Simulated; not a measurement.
Calculated with an electronic-structure code (gas phase, PBE0-D4/def2-TZVP geometries, no zero-point term in ΔE). CCSD(T)/CBS is the MP2 limit (def2-TZVPP, def2-QZVPP) plus CCSD(T) − MP2 in def2-TZVPP, frozen cores. This one scheme is used for every species. One conformer a species, not always the lowest.

Reaction (cleavage of the Si–Al bond): `C[SiH2][AlH][OH]` + `CNC` → `C[SiH2]N(C)C` + `[OH][AlH2]`

`C[SiH2][AlH][OH]`:

Z-matrix (Å, degrees):
```
C
Si 1 1.881
H 1 1.092 2 110.6
H 1 1.092 2 110.6 3 -119.2
H 1 1.092 2 111.0 3 120.4
Al 2 2.449 1 113.6 3 60.3
H 2 1.496 1 109.6 3 -177.5
H 2 1.495 1 109.6 3 -62.3
O 6 1.702 2 115.2 1 3.3
H 6 1.593 2 126.6 1 -176.8
H 9 0.956 6 123.1 2 179.7
```

`CNC`:

```xyz
10

C     0.887   -0.709   -0.415
N    -0.495   -0.287   -0.421
C    -0.793    0.667    0.622
H     1.075   -1.383   -1.252
H     1.095   -1.261    0.507
H     1.610    0.123   -0.470
H    -0.730    0.105   -1.323
H    -0.675    0.188    1.598
H    -1.831    0.997    0.540
H    -0.144    1.560    0.613
```

`C[SiH2]N(C)C`:

Cartesian coordinates in Å:
```
C -0.060 2.318 0.147
Si 0.946 0.752 0.007
N -0.076 -0.618 -0.217
C 0.448 -1.835 -0.786
C -1.234 -0.835 0.614
H -0.661 2.337 1.060
H 0.612 3.179 0.182
H -0.727 2.437 -0.709
H 1.822 0.664 1.222
H 1.847 0.791 -1.177
H -0.318 -2.337 -1.390
H 1.296 -1.617 -1.438
H 0.785 -2.552 -0.021
H -1.631 0.113 0.982
H -2.031 -1.325 0.040
H -1.018 -1.472 1.486
```

`[OH][AlH2]`:

Cartesian coordinates in Å:
```
O -0.893 0.712 -0.420
Al 0.382 -0.338 -0.036
H -1.367 1.225 0.232
H 0.837 -0.501 1.474
H 1.041 -1.098 -1.250
```

```tsv
species	CCSD(T)/CBS(def2) energy (Eh)
`C[SiH2][AlH][OH]`	-648.58826
`CNC`	-135.00321
`C[SiH2]N(C)C`	-464.57799
`[OH][AlH2]`	-319.03157
```

Question: Work out ΔE.

Answer: ΔE = (-464.57799) + (-319.03157) − (-648.58826) − (-135.00321) = -0.01809 Eh = -0.49 eV.

Largest T1 diagnostic among the species: 0.012.

From BLYP to BHLYP (50 % exact exchange), in def2-TZVPP and without D4, ΔE moves by −0.14 eV. At CCSD(T), def2-SVP lies +0.05 eV from the extrapolated value and def2-TZVPP +0.00 eV. Leaving LDA and LC-ωPBE aside and taking each functional with its dispersion term where it has one, the values, not all of them listed here, spread over 0.25 eV, from ωB97M-V to PBE-D4. LDA lies −0.15 eV from PBE without D4.

Wall-clock times of runs on species here (5 to 16 atoms): PBE0-D4/def2-TZVPP single point (4 runs), 0.7 to 3.2 s each on 2 threads, plus one NVIDIA H100 GPU for one of the runs; LC-wPBE/def2-TZVPP single point (3 runs), 0.86 to 3.2 s each on 2 threads, plus one NVIDIA H100 GPU for one of the runs; PBE0-D4/def2-TZVP relaxation (4 runs), 2.9 to 29 s each on 2 threads, plus one NVIDIA H100 GPU for one of the runs; PBE0-D4/def2-TZVP vibrational analysis (4 runs), 22 s to 2.4 min each on 2 threads, plus one NVIDIA H100 GPU for one of the runs. They ran on AMD EPYC 7R13 or Intel Xeon Platinum 8488C (where recorded). Some hosts and some GPUs were shared, and the program was a development build.
